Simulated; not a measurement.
A made-up structure of CHBCl$_{2}$, closed shell:

B1  (0.741, 0.566, 0.208)
C2  (-0.338, -0.258, -0.095)
Cl3  (-1.952, 0.331, -0.031)
Cl4  (0.065, 0.386, 1.931)
H5  (1.650, 1.260, 0.463)
(Å)

It is relaxed with PBE-D4/def2-SVP and then PBE0-D4/def2-TZVP. Atoms count as bonded within 1.22 times the sum of their covalent radii (H–H: 0.88 Å). The end point is not checked to be a true minimum.

Question: Does its bonding change? (A judgement: the text doesn't fix the answer.)

Answer: By the calculation: Yes. Formed: C2–H5; broken: B1–H5.

Where it ends: The first stage lowers the energy by 2.83 eV in 26 steps. It ends as CHBCl₂ ([Cl][B][CH][Cl]):
B1  (0.364, 0.433, 1.230)
C2  (-0.016, 0.518, -0.102)
Cl3  (-1.667, 0.264, -0.567)
Cl4  (0.826, 0.332, 2.833)
H5  (0.658, 0.739, -0.918)
(Å)

Labels in which every atom is bracketed show which atoms are joined, not bond orders.

For scale, one of the runs: PBE0-D4/def2-TZVP relaxation, 142 basis functions, launched by `dft run in.yaml --threads 2 --pin off --events-out ev --progress --plain --max-ram 4352MiB`. Hardware: 2 CPU threads of an Arm Neoverse V2, shared host. Wall time about 23 s.
